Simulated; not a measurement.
All-electron atom: Fr in [Rn] 7s1.

Method: scalar-relativistic Kohn-Sham, PBE, spin-unpolarised, spherical densities, point nucleus; computed with a radial shooting solver on a logarithmic mesh with Libxc functionals.

Energy parts (eV):
total: -660110.14
kinetic: 760664.00
electron-nucleus: -1658802.95
Hartree: 249671.68
exchange-correlation: -11642.88

Orbitals (lengths in bohr, moments of r in powers of bohr):
orbital  occ.  eigenvalue (eV)   <1/r>
1s          2        -101420.3   111.6
2s          2        -18553.34   26.25
2p          6        -15675.42   22.50
3s          2        -4576.551   9.709
3p          6        -3765.863   8.639
3d         10        -3003.748   8.064
4s          2        -1107.273   4.211
4p          6        -842.0612   3.747
4d         10        -555.3697   3.380
4f         14        -244.1729   3.019
5s          2        -221.7855   1.842
5p          6        -143.5441   1.588
5d         10         -57.6201   1.272
6s          2         -28.4557  0.7376
6p          6         -12.2079  0.5660
7s          1          -2.1695  0.2259
7p          0          -0.6055  0.1432

The highest occupied level is 7s at -2.169 eV. For comparison, the ionisation energy in NIST's Atomic Spectra Database is 4.073 eV (measured). In exact Kohn-Sham theory the highest level is minus the ionisation energy, but local and semilocal functionals leave it too shallow, through self-interaction and a potential that decays too fast; potentials with the right tail come closer. The density falls to 0.001 e/bohr^3 at r = 4.89 bohr.

Beside tabulated values, note that spin-unpolarised runs miss the spin-polarisation part of the exchange energy of open shells, and scalar-relativistic runs lack spin-orbit coupling.

The run behind this took 0.25 s on one thread of Arm Neoverse N1. The host was shared with other jobs.
